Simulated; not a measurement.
Cost and result for the atomization energy of `BC=C1CC1` (12 atoms, 12 bonds).

```xyz
12

B     0.1378   -0.2854   -2.1882
C    -0.1636    0.6801   -1.0452
C    -0.0847    0.2778    0.2249
C     0.1951   -0.8070    1.1527
C    -0.2066    0.5838    1.6428
H     0.4456   -1.4154   -1.9362
H     0.0735    0.0620   -3.3327
H    -0.4488    1.7169   -1.2169
H    -0.5298   -1.6091    1.2439
H     1.2258   -1.1177    1.2887
H    -1.2002    0.7114    2.0608
H     0.5558    1.2028    2.1054
```

The species carries charge 0 and has multiplicity 1. The geometry is a stationary point of PBE0-D4/def2-TZVP. Program: an electronic-structure code. All runs use 4 threads of an Arm Neoverse V2 on a shared host. Times are those of one run each, without the atoms' runs, and a repeat can differ threefold. Electronic energies, without spin–orbit coupling; frozen cores. CCSD(T)/CBS adds CCSD(T) − MP2 in def2-TZVPP to the MP2 limit, and its time is that of the two runs behind it. T1 = 0.011. B3LYP takes the VWN-RPA correlation (the form of Gaussian; ORCA's B3LYP/G).

CCSD(T)/CBS is a level of theory with its own doubt, some kJ/mol a heavy atom from the limit and from the frozen cores, so smaller differences don't rank the functionals.

```tsv
level	functions	wall time
PBE-D4/def2-TZVPP (with forces)	253	1.8 s
PBE0-D4/def2-TZVPP	253	1.9 s
B3LYP-D4/def2-TZVPP (with forces)	253	3.1 s
r2SCAN-D4/def2-TZVPP (with forces)	253	3.4 s
B2PLYP/def2-TZVPP	253	3.6 s
ωB97X-V/def2-TZVPP	253	5.5 s
ωB97M-V/def2-TZVPP (with forces)	253	7.5 s
MP2/def2-QZVPP	495	17 s
CCSD(T)/def2-TZVPP	253	90 s
CCSD(T)/CBS(def2)	–	110 s
```

**Question.** What atomization energy does each give, and how far from CCSD(T)/CBS? (An estimate is asked.)

**Answer.** The program gave:
```csv
level,atomization (kJ/mol),difference from CCSD(T)/CBS,per bond
PBE-D4/def2-TZVPP (with forces),5039.8,161.4,13.5
PBE0-D4/def2-TZVPP,4968.6,90.2,7.5
B3LYP-D4/def2-TZVPP (with forces),4920.6,42.2,3.5
r2SCAN-D4/def2-TZVPP (with forces),4938.7,60.3,5.0
B2PLYP/def2-TZVPP,4869.4,-9.0,-0.7
ωB97X-V/def2-TZVPP,4910.4,32.0,2.7
ωB97M-V/def2-TZVPP (with forces),4922.1,43.7,3.6
MP2/def2-QZVPP,4922.5,44.1,3.7
CCSD(T)/def2-TZVPP,4775.2,-103.2,-8.6
CCSD(T)/CBS(def2),4878.4,0.0,0.0
```

The D4 term adds +33.0 kJ/mol with B3LYP and +17.4 kJ/mol with PBE0; it sums over pairs of atoms, weighted by their polarisabilities, and B3LYP, whose exchange is more repulsive, gets the larger term. In def2-TZVPP, CCSD(T) changes the Hartree–Fock value by +1067.4 kJ/mol (the triples alone add +69.1 kJ/mol) and MP2 changes it by +1154.2 kJ/mol; breaking electron pairs costs correlation energy, which Hartree–Fock lacks. From PBE to PBE0 (25 % exact exchange), in def2-TZVPP and without D4, the atomization energy moves by −68.0 kJ/mol: exact exchange takes away binding that semilocal exchange gives to molecules.
